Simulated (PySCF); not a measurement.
I₂Sn, charge -1, doublet, geometry from GFN2-xTB (such geometries of metal compounds can be far from the true shape) (a state made from the parent by changing its charge; the spin is typed, not shown lowest) (core potentials on I, Sn).

Input for PySCF:
```python
from pyscf import gto, scf, dft, solvent

mol = gto.M(
    atom='''
Sn    0.034956    0.016413    1.211152
I     1.128029   -1.930600   -0.578273
I    -1.161007    1.915116   -0.564324
''',
    basis='def2-svp',
    ecp={'I': 'def2-svp', 'Sn': 'def2-svp'},
    charge=-1,
    spin=1,
    verbose=4,
)

mf = dft.UKS(mol)
mf.xc = 'm062x'
mf = mf.PCM()
mf.with_solvent.method = 'COSMO'
mf.with_solvent.eps = 19.264
mf.kernel()
```

### Question
Estimate the Mulliken (on the basis functions themselves) charges in atom order that M062X/def2-SVP, COSMO(2-propanol) (PySCF) returns for this input.

### Answer
Sn1 0.16, I2 -0.58, I3 -0.58

### Question
Estimate the total energy that M062X/def2-SVP, COSMO(2-propanol) returns for this input.

### Answer
-809.7345 Eh

### Question
What number of basis functions does M062X/def2-SVP, COSMO(2-propanol) give?

### Answer
78

### Question
Predict the nuclear repulsion energy from M062X/def2-SVP, COSMO(2-propanol).

### Answer
277.3293 Eh

These values belong to the state on which the SCF converged, which isn't shown to be the lowest.
